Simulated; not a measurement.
Values are calculated unless marked as measured or tabulated.
Ionisation of Rn3+, [Hg] 6p3, to Rn4+, [Hg] 6p2, under several functionals. Dirac Kohn-Sham, spin-unpolarised, spherical densities, finite nucleus; open shells are shared between the two j in proportion to 2j + 1; a radial shooting solver on a logarithmic mesh with Libxc functionals. Known Delta-SCF values: Wu-Cohen GGA 40.046 eV; LDA (Slater exchange, Perdew-Wang correlation) 40.295 eV; PBEsol 40.013 eV. What does B86b exchange with PBE correlation give, and what is its highest occupied eigenvalue?

Answer. 39.960 eV by Delta-SCF; the 6p3/2 eigenvalue is -33.299 eV. NIST: 37 eV (theoretical).

Beside tabulated values, note that spin-unpolarised runs miss the spin-polarisation part of the exchange energy of open shells.

Time and hardware: 16 timed runs behind this took 0.22 to 0.24 s of wall time each (median 0.23 s), on one thread (processor not recorded).
